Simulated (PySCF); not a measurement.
One molecule, one basis, several functionals.

Compound: C₅H₆N₂.
Atom-mapped SMILES: `[NH2:1][c:2]1[cH:3][cH:4][cH:5][n:6][cH:7]1` (hydrogens: H8, H9 on N1; H10 on C3; H11 on C4; H12 on C5; H13 on C7)

Structure used (PBE0-D3(BJ)/def2-SVP), in Å, numbered top down from 1:
```xyz
13
C5H6N2 angstrom
N      2.206   -0.289    0.016
C      0.854   -0.035   -0.005
C     -0.097   -1.039    0.232
C     -1.448   -0.724    0.148
C     -1.824    0.581   -0.168
N     -0.931    1.542   -0.393
C      0.356    1.247   -0.314
H      2.818    0.510    0.115
H      2.514   -1.104    0.529
H      0.226   -2.055    0.475
H     -2.206   -1.490    0.329
H     -2.881    0.857   -0.240
H      1.066    2.064   -0.506
```

PySCF, pcSseg-1 basis, density fitting, gas phase, PBE0-D3(BJ)/def2-SVP geometry. One functional is left out:

```csv
functional,exact exchange (%),HOMO energy (eV),LUMO energy (eV),dipole moment (D)
PBE,0,-5.19,-1.44,3.511
PBE0,25,-6.22,-0.55,3.463
mPW1PW91,25,-6.25,-0.57,3.457
BHandHLYP,50,-7.07,0.51,3.397
```

Task: Predict the row of B97-2 (21 % exact exchange) by straight lines through the other rows, and check it.

Result: 
```tsv
property	line	computed	computed − line	PBE0 (25 %), for comparison
HOMO energy (eV)	-6.03	-5.99	+0.04	-6.22
LUMO energy (eV)	-0.67	-0.59	+0.08	-0.55
dipole moment (D)	3.466	3.446	-0.020	3.463
```

Wall time of the runs with 13 atoms in the input: PBE0/pcSseg-1 NMR shielding, 12 s; B97-2/pcSseg-1 NMR shielding, 12 s; mPW1PW91/pcSseg-1 NMR shielding, 12 s; BHandHLYP/pcSseg-1 NMR shielding, 13 s; PBE/pcSseg-1 NMR shielding, 23 s. They ran on one thread (processor not recorded). Each time covers all that its run computed.
